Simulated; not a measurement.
The zirconium ion Zr4+, configuration [Kr] (the NIST ground configuration). All-electron calculation, scalar-relativistic Kohn-Sham, LDA (Slater exchange, Perdew-Wang correlation), spin-polarised, spherical densities, finite nucleus; Fermi nuclear charge, rms radius 4.2694 fm. Program: a radial shooting solver on a logarithmic mesh with Libxc functionals.

Radial electron density D(r) = 4 pi r^2 rho(r):

```
   r/bohr * D(r) (the largest magnitude, 61.6, reaches the edge; | marks zero)
 0.005179 |         *
 0.006744 |              *
 0.008711 |                    *
  0.01125 |                           *
  0.01454 |                                  *
  0.01893 |                                         *
  0.02445 |                                            *
  0.03158 |                                           *
   0.0408 |                                       *
  0.05312 |                                     *
  0.06862 |                                        *
  0.08864 |                                                 *
   0.1145 |                                                      *
   0.1491 |                                                *
   0.1926 |                                    *
   0.2488 |                                *
   0.3214 |                                      *
   0.4185 |                                      *
   0.5406 |                         *
   0.6983 |            *
    0.902 |        *
    1.175 |       *
    1.517 |    *
     1.96 | *
    2.532 *
    3.297 *
    4.258 *
```

D(r) has 3 maxima, at r = 0.0261, 0.115, 0.365 bohr, and minima at 0.0527, 0.235 bohr, inside which lie 2.04, 11.06 electrons.

The calculation behind this took 0.15 s of wall time on one thread (processor not recorded).
